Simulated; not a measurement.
# Molecular dynamics of BFHInO

Input:

```yaml
crystal:
  periodic: [false, false, false]
  atoms:
    - { symbol: F, position_ang: [-1.695413, 0.025044, -0.660094] }
    - { symbol: In, position_ang: [0.404041, -2.081129, 0.985983] }
    - { symbol: B, position_ang: [-0.506873, 0.671297, -0.288512] }
    - { symbol: O, position_ang: [0.523302, -0.090899, 0.138628] }
    - { symbol: H, position_ang: [-0.398227, 1.912053, -0.407495] }
basis:
  gaussian: { orbitals: def2-SVP }
hamiltonian:
  xc: pbe
  dispersion: d4
md:
  timestep: 4.0
  n_steps: 40
  ensemble: nve
  temperature: 300.0
  initial_velocities: maxwell_boltzmann
  seed: 532416
```

Launched with:

```bash
$ dft run input.yaml --threads 2 --pin off --max-ram 3072MiB --backend cpu --events-out ev --progress --plain --runs-dir out
```

It goes on from the last frame of an earlier run, with new velocities.

Output, in part (step lines, the closing report, with atoms numbered from 0):

```
md step     0: t =     0.00 fs  T =   300.0 K  F+E_penalty+E_count = -10624.41176287 eV  E_kin = 0.116334 eV  conserved = -10624.29542887 eV  (26 SCF iters)
[... lines left out ...]
Total energy: -10617.58546635 eV, -390.1890690305 hartree
Atom 0 at    -1.880201    -0.076768    -0.949718 Å, force   -11.725194     1.076644    -5.171104 eV/Å
Atom 1 at     0.505494    -2.315021     1.124969 Å, force    -0.053687    -0.307212     0.267516 eV/Å
Atom 2 at    -0.832138    -0.129167    -0.517260 Å, force    16.606290    -2.535007     6.781147 eV/Å
Atom 3 at     0.455282    -0.384299    -0.181205 Å, force    -4.827433     1.766020    -1.877588 eV/Å
Atom 4 at    -3.903713    43.714067    -3.250647 Å, force     0.000024    -0.000444     0.000029 eV/Å
Dipole moment:     0.598850   -11.011886     0.722902 e Å
```

The steps, from the saved trajectory:

```json
{"time (fs)": "0.0", "T (K)": "300", "potential energy less start (eV)": "0.000", "conserved less start (meV/atom)": "0.00"}
{"time (fs)": "4.0", "T (K)": "133", "potential energy less start (eV)": "0.132", "conserved less start (meV/atom)": "13.37"}
{"time (fs)": "8.0", "T (K)": "114", "potential energy less start (eV)": "0.170", "conserved less start (meV/atom)": "19.60"}
{"time (fs)": "12.0", "T (K)": "248", "potential energy less start (eV)": "0.223", "conserved less start (meV/atom)": "40.49"}
{"time (fs)": "16.0", "T (K)": "408", "potential energy less start (eV)": "0.063", "conserved less start (meV/atom)": "21.01"}
{"time (fs)": "20.0", "T (K)": "1751", "potential energy less start (eV)": "0.880", "conserved less start (meV/atom)": "288.52"}
{"time (fs)": "24.0", "T (K)": "7627", "potential energy less start (eV)": "2.757", "conserved less start (meV/atom)": "1119.68"}
{"time (fs)": "28.0", "T (K)": "3165", "potential energy less start (eV)": "4.389", "conserved less start (meV/atom)": "1099.90"}
{"time (fs)": "32.0", "T (K)": "1751", "potential energy less start (eV)": "4.851", "conserved less start (meV/atom)": "1082.66"}
{"time (fs)": "36.0", "T (K)": "844", "potential energy less start (eV)": "5.222", "conserved less start (meV/atom)": "1086.62"}
{"time (fs)": "40.0", "T (K)": "405", "potential energy less start (eV)": "5.390", "conserved less start (meV/atom)": "1086.05"}
{"time (fs)": "44.0", "T (K)": "364", "potential energy less start (eV)": "5.381", "conserved less start (meV/atom)": "1081.20"}
{"time (fs)": "48.0", "T (K)": "195", "potential energy less start (eV)": "5.479", "conserved less start (meV/atom)": "1087.55"}
{"time (fs)": "52.0", "T (K)": "392", "potential energy less start (eV)": "5.361", "conserved less start (meV/atom)": "1079.29"}
{"time (fs)": "56.0", "T (K)": "325", "potential energy less start (eV)": "5.419", "conserved less start (meV/atom)": "1085.73"}
{"time (fs)": "60.0", "T (K)": "510", "potential energy less start (eV)": "5.331", "conserved less start (meV/atom)": "1082.51"}
{"time (fs)": "64.0", "T (K)": "749", "potential energy less start (eV)": "5.238", "conserved less start (meV/atom)": "1082.39"}
{"time (fs)": "68.0", "T (K)": "990", "potential energy less start (eV)": "5.163", "conserved less start (meV/atom)": "1086.14"}
{"time (fs)": "72.0", "T (K)": "1771", "potential energy less start (eV)": "4.858", "conserved less start (meV/atom)": "1085.60"}
{"time (fs)": "76.0", "T (K)": "3312", "potential energy less start (eV)": "4.322", "conserved less start (meV/atom)": "1097.93"}
{"time (fs)": "80.0", "T (K)": "8079", "potential energy less start (eV)": "2.610", "conserved less start (meV/atom)": "1125.35"}
{"time (fs)": "84.0", "T (K)": "4700", "potential energy less start (eV)": "3.320", "conserved less start (meV/atom)": "1005.25"}
{"time (fs)": "88.0", "T (K)": "49582", "potential energy less start (eV)": "5.409", "conserved less start (meV/atom)": "4903.95"}
{"time (fs)": "92.0", "T (K)": "46948", "potential energy less start (eV)": "6.174", "conserved less start (meV/atom)": "4852.64"}
{"time (fs)": "96.0", "T (K)": "47575", "potential energy less start (eV)": "5.596", "conserved less start (meV/atom)": "4785.70"}
{"time (fs)": "100.0", "T (K)": "47039", "potential energy less start (eV)": "5.884", "conserved less start (meV/atom)": "4801.60"}
{"time (fs)": "104.0", "T (K)": "45476", "potential energy less start (eV)": "6.470", "conserved less start (meV/atom)": "4797.69"}
{"time (fs)": "108.0", "T (K)": "43492", "potential energy less start (eV)": "7.308", "conserved less start (meV/atom)": "4811.49"}
{"time (fs)": "112.0", "T (K)": "43149", "potential energy less start (eV)": "7.466", "conserved less start (meV/atom)": "4816.47"}
{"time (fs)": "116.0", "T (K)": "45312", "potential energy less start (eV)": "6.571", "conserved less start (meV/atom)": "4805.14"}
{"time (fs)": "120.0", "T (K)": "47190", "potential energy less start (eV)": "5.638", "conserved less start (meV/atom)": "4764.16"}
{"time (fs)": "124.0", "T (K)": "43116", "potential energy less start (eV)": "7.394", "conserved less start (meV/atom)": "4799.40"}
{"time (fs)": "128.0", "T (K)": "43689", "potential energy less start (eV)": "7.062", "conserved less start (meV/atom)": "4777.38"}
{"time (fs)": "132.0", "T (K)": "47393", "potential energy less start (eV)": "5.570", "conserved less start (meV/atom)": "4766.40"}
{"time (fs)": "136.0", "T (K)": "45416", "potential energy less start (eV)": "6.510", "conserved less start (meV/atom)": "4800.93"}
{"time (fs)": "140.0", "T (K)": "43396", "potential energy less start (eV)": "7.336", "conserved less start (meV/atom)": "4809.61"}
{"time (fs)": "144.0", "T (K)": "43481", "potential energy less start (eV)": "7.290", "conserved less start (meV/atom)": "4807.03"}
{"time (fs)": "148.0", "T (K)": "45013", "potential energy less start (eV)": "6.611", "conserved less start (meV/atom)": "4789.89"}
{"time (fs)": "152.0", "T (K)": "45569", "potential energy less start (eV)": "6.467", "conserved less start (meV/atom)": "4804.29"}
{"time (fs)": "156.0", "T (K)": "46959", "potential energy less start (eV)": "5.705", "conserved less start (meV/atom)": "4759.67"}
{"time (fs)": "160.0", "T (K)": "44897", "potential energy less start (eV)": "6.826", "conserved less start (meV/atom)": "4824.05"}
```

All steps were run. The conserved energy changed by up to 4900 meV per atom, so the integration failed: the time step of 4 fs is too long for the fastest motions that this run met, and the later frames carry no physical meaning.

Parted: B3–H5 1.25 → 44.04 Å. It ends as BFInO + H. Pairs count as bonded within 1.25 times the sum of covalent radii (0.12 Å more for H–H).

Last frame:

```xyz
5
Properties=species:S:1:pos:R:3
F -1.880 -0.077 -0.950
In 0.505 -2.315 1.125
B -0.832 -0.129 -0.517
O 0.455 -0.384 -0.181
H -3.904 43.714 -3.251
```

The run took 73 s on 2 threads of Arm Neoverse N1, with other jobs on the host, peak memory 0.13 GiB.
